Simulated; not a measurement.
Reactions of CH₃Cl₃SSiZn (`[CH3][Zn][S][Si](Cl)(Cl)Cl`).

Calculated with an electronic-structure code (gas phase, PBE0-D4/def2-TZVP geometries, no zero-point term in ΔE). CCSD(T)/CBS adds triple-zeta CCSD(T) − MP2 to the extrapolated MP2 energy (def2 sets, frozen cores). Functionals use def2-TZVPP. For Br, Se outer-core shells are correlated without core-valence functions, which leaves a few kJ/mol of doubt a bond. Scalar relativity is left out up to krypton. One conformer a species, not always the lowest. Close contacts that the SMILES don't draw, and that count in the energies: Cl···Zn 2.90 Å in `[CH3][Zn][S][Si](Cl)(Cl)Cl`.

| reaction | ωB97X-V (kJ/mol) | CCSD(T)/CBS(def2) (kJ/mol) |
| --- | --- | --- |
| `[CH3][Zn][S][Si](Cl)(Cl)Cl` + `C[Si](C)(C)O` → `[CH3][Zn][O][Si](C)(C)C` + `S[Si](Cl)(Cl)Cl` | 55 | 57 |
| `[CH3][Zn][S][Si](Cl)(Cl)Cl` + HBr → `[CH3][Zn][Br]` + `S[Si](Cl)(Cl)Cl` | -36 | -32 |
| `[CH3][Zn][S][Si](Cl)(Cl)Cl` + `[SiH3]S` → `[CH3][Zn][S][SiH3]` + `S[Si](Cl)(Cl)Cl` | 18 | 20 |
| `[CH3][Zn][S][Si](Cl)(Cl)Cl` + `FC(F)(F)[SeH]` → `[CH3][Zn][Se]C(F)(F)F` + `S[Si](Cl)(Cl)Cl` | 6 | 7 |

Largest T1 diagnostic: 0.013, for `[CH3][Zn][S][SiH3]`.

Wall-clock times of runs on species here: PBE0-D4/def2-TZVP vibrational analysis (9 runs), 3.5 s to 3.2 min each. They ran on 2 to 4 threads of various AMD EPYC, Arm Neoverse and Intel Xeon processors (where recorded), plus one NVIDIA H100 GPU for 3 of the runs. Some shared hosts and GPUs; development build.
